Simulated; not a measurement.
Reaction (hydrogenolysis of the Si–C bond): `C=C[Si](N)(F)OC` + H₂ → `CO[SiH](N)F` + `C=C`

Isolated molecules relaxed with PBE0-D4/def2-TZVP; ΔE leaves out vibrations. CCSD(T)/CBS adds triple-zeta CCSD(T) − MP2 to the extrapolated MP2 energy (def2 sets, frozen cores). This one scheme is used for every species. DFT in def2-TZVPP. B3LYP here is the variant with VWN-RPA as its local correlation; programs differ in this. Each species was taken in one conformer, which may not be the lowest.

`C=C[Si](N)(F)OC`:

```xyz
15

C     1.525   -2.056   -0.047
C     0.321   -1.811    0.464
Si   -0.462   -0.144    0.484
N    -1.939    0.000   -0.348
F    -0.858    0.245    1.985
O     0.667    0.873   -0.096
C     0.474    2.246   -0.353
H     1.955   -3.054   -0.063
H     2.130   -1.258   -0.468
H    -0.244   -2.648    0.873
H    -2.057   -0.292   -1.302
H    -2.812    0.058    0.148
H     0.604    2.831    0.562
H     1.220    2.568   -1.082
H    -0.524    2.442   -0.757
```

H₂:

```xyz
2

H     0.059   -0.360    0.079
H    -0.059    0.360   -0.079
```

`CO[SiH](N)F`:

Z-matrix (Å, degrees):
```
C
O 1 1.411
H 1 1.091 2 108.1
H 1 1.094 2 111.6 3 -119.6
H 1 1.095 2 111.1 3 118.9
Si 2 1.626 1 125.0 3 170.1
F 6 1.604 2 106.8 1 -41.8
N 6 1.685 2 106.6 1 -164.8
H 6 1.478 2 114.6 1 73.5
H 8 1.005 6 122.1 2 -160.8
H 8 1.006 6 122.4 2 38.9
```

`C=C`:

```xyz
6

C    -0.105   -0.585    0.289
C     0.105    0.585   -0.289
H    -0.718   -0.679    1.179
H     0.327   -1.500   -0.102
H     0.718    0.679   -1.180
H    -0.327    1.500    0.102
```

```csv
level,ΔE (kcal/mol),difference from CCSD(T)/CBS
PBE-D4,-1.3,1.1
r2SCAN-D4,-1.4,1.0
PBE0-D4,-2.0,0.4
B3LYP-D4,-2.2,0.2
ωB97X-V,-2.8,-0.4
ωB97M-V,-2.2,0.2
B2PLYP,-4.2,-1.8
PBE,-3.5,-1.1
r2SCAN,-2.1,0.3
PBE0,-4.1,-1.7
B3LYP,-5.7,-3.3
HF/def2-TZVPP,-8.6,-6.2
MP2/def2-TZVPP,-1.4,1.0
SCS-MP2/def2-TZVPP,-3.1,-0.7
CCSD/def2-TZVPP,-3.8,-1.4
CCSD(T)/def2-TZVPP,-2.5,-0.1
HF/def2-QZVPP,-8.8,-6.4
MP2/def2-QZVPP,-1.4,1.0
SCS-MP2/def2-QZVPP,-3.1,-0.7
HF/CBS(def2),-8.8,-6.4
MP2/CBS(def2),-1.3,1.1
CCSD/CBS(def2),-3.7,-1.3
CCSD(T)/CBS,-2.4,0
```

Largest T1 diagnostic among the species: 0.011.

The D4 term adds +3.6 kcal/mol with B3LYP and +2.0 kcal/mol with PBE0; it sums over pairs of atoms, weighted by their polarisabilities, and B3LYP, whose exchange is more repulsive, gets the larger term. In def2-TZVPP, CCSD(T) changes the Hartree–Fock value by +6.1 kcal/mol (the triples alone add +1.3 kcal/mol) and MP2 changes it by +7.2 kcal/mol.

CCSD(T)/CBS has its own doubt, a few kJ/mol and more with outer-core shells, so smaller differences from it don't rank the levels.

Wall times of runs on species here (2 to 15 atoms): PBE0-D4/def2-TZVPP single point (4 runs), 0.05 to 1.9 s each on 2 to 4 threads, plus one NVIDIA H100 GPU for one of the runs; r2SCAN-D4/def2-TZVPP single point (4 runs), 0.2 to 2.6 s each on 2 to 4 threads, plus one NVIDIA H100 GPU for one of the runs; CCSD(T)/def2-QZVPP single point (2 runs), 0.15 to 7 s each on 2 threads, plus one NVIDIA H100 GPU for one of the runs; PBE0-D4/def2-TZVP relaxation (4 runs), 0.15 to 30 s each on 2 to 4 threads, plus one NVIDIA H100 GPU for one of the runs. The processor was AMD EPYC 7R13 (where recorded). Some hosts and some GPUs were shared, so the times are rough. The program was a development build.
